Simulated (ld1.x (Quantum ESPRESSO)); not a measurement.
Logarithmic derivatives: tin, TM

- Element: tin (Sn)
- Generator: ld1.x (Quantum ESPRESSO) 7.5
- Type: norm-conserving Troullier–Martins (Kleinman–Bylander form)
- Functional: PBE
- Relativity: fully relativistic
- Frozen core: [Kr]
- Valence charge: 14
- Reference configuration: 4d10 5s1 5p0 (charge +3)
- Partial waves: 5s (bound): rc 1.50 bohr; 5p (bound, empty): rc 1.75 bohr; 4d (bound): rc 1.55 bohr
- Local potential: all-electron potential smoothed inside 1.55 bohr (lloc = -2)
- Core correction: none

Open shells are filled in proportion to 2j + 1 (rel_dist='average').

The phase is arctan(r·u′/u) with u = r·R(r), unwrapped; energies in Ry, scanned from -6 to 5 Ry. A pole is an energy at which the radial function vanishes at the test radius. The pseudo phase is shifted by a multiple of π to meet the all-electron one at the reference energy, and phase errors are pseudo minus all-electron; the curves can meet again beyond the range given. Levels narrower than the energy grid can be missing from the lists of poles.

```json
{"channel": "s", "radius (bohr)": "1.91", "reference energy (Ry)": "-2.64", "poles, all-electron": "2.67", "poles, pseudo": "-2.06, 4.28", "unbroken range about the reference energy with phases within 0.05 rad": "below -2.3", "phase error 1 Ry above the reference energy (rad)": "-2.909"}
{"channel": "p1/2", "radius (bohr)": "1.91", "reference energy (Ry)": "-2.01", "poles, all-electron": "4.41", "poles, pseudo": "0.68", "unbroken range about the reference energy with phases within 0.05 rad": "below -1.3", "phase error 1 Ry above the reference energy (rad)": "-0.105"}
{"channel": "p3/2", "radius (bohr)": "1.91", "reference energy (Ry)": "-1.95", "poles, all-electron": "4.90", "poles, pseudo": "0.39", "unbroken range about the reference energy with phases within 0.05 rad": "below -1.3", "phase error 1 Ry above the reference energy (rad)": "-0.170"}
{"channel": "d3/2", "radius (bohr)": "1.91", "reference energy (Ry)": "-4.09", "poles, all-electron": "-3.58", "poles, pseudo": "-3.58", "unbroken range about the reference energy with phases within 0.05 rad": "below 0.2", "phase error 1 Ry above the reference energy (rad)": "+0.003"}
{"channel": "d5/2", "radius (bohr)": "1.91", "reference energy (Ry)": "-4.01", "poles, all-electron": "-3.48", "poles, pseudo": "-3.48", "unbroken range about the reference energy with phases within 0.05 rad": "below 0.3", "phase error 1 Ry above the reference energy (rad)": "+0.003"}
```

Note: ghost state, extra bound levels that the all-electron valence spectrum of the same l lacks: s at -27.6 eV. A true bound ghost makes a file unfit for plane-wave use.

Phases in the p3/2 channel:

```csv
E (Ry),all-electron,pseudo
-6.00,1.316,1.278
-5.48,1.290,1.257
-4.96,1.261,1.230
-4.44,1.225,1.198
-3.92,1.179,1.155
-3.40,1.117,1.097
-2.88,1.028,1.015
-2.36,0.891,0.886
-1.84,0.662,0.661
-1.32,0.267,0.219
-0.80,-0.285,-0.514
-0.28,-0.754,-1.123
0.24,-1.037,-1.485
0.76,-1.202,-1.782
1.28,-1.307,-2.198
1.80,-1.378,-2.983
2.32,-1.430,-3.756
2.84,-1.469,-4.118
3.36,-1.501,-4.295
3.88,-1.528,-4.397
4.40,-1.551,-4.466
4.92,-1.571,-4.515
```

Run time: the run behind this took 1.9 s (wall time) on one thread (processor not recorded).
